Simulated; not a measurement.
`C#CCC#N` + `COC(C)=O` → `COC(=O)CC#N` + `C#CC`  (formal exchange of groups at a C–C bond)

Gas-phase electronic energies from the program, PBE0-D4/def2-TZVP geometries. CCSD(T)/CBS is the MP2 limit (def2-TZVPP, def2-QZVPP) plus CCSD(T) − MP2 in def2-TZVPP, frozen cores. This one scheme is used for every species. DFT in def2-TZVPP. One conformer a species, not always the lowest.

(1) Is it downhill or uphill in electronic energy at CCSD(T)/CBS, and by how much? (Best estimate.)

(2) What do these levels give: PBE0-D4, r2SCAN0-D4, BLYP, CCSD/def2-SVP, HF/def2-TZVPP, SCS-MP2/def2-TZVPP? (An estimate is asked.)

Largest T1 diagnostic among the species: 0.015.

## Answers

(1) The calculation gave: Nearly level: ΔE = -2.5 kJ/mol.

(2) The program gave: PBE0-D4 -6.6, r2SCAN0-D4 -7.0, BLYP -5.5, CCSD/def2-SVP -3.7, HF/def2-TZVPP -0.9, SCS-MP2/def2-TZVPP -2.3 kJ/mol.

Leaving LDA and LC-ωPBE aside and taking each functional with its dispersion term where it has one, the values, not all of them listed here, spread over 4.5 kJ/mol, from r2SCAN-D4 to B2PLYP.

Wall times of runs on species here: PBE0-D4/def2-TZVP vibrational analysis (4 runs), 21 s to 2.5 min each. They ran on 2 to 4 threads of AMD EPYC 7R13 or Arm Neoverse V1 (where recorded), plus one NVIDIA H100 GPU for one of the runs. Some shared hosts and GPUs; development build.
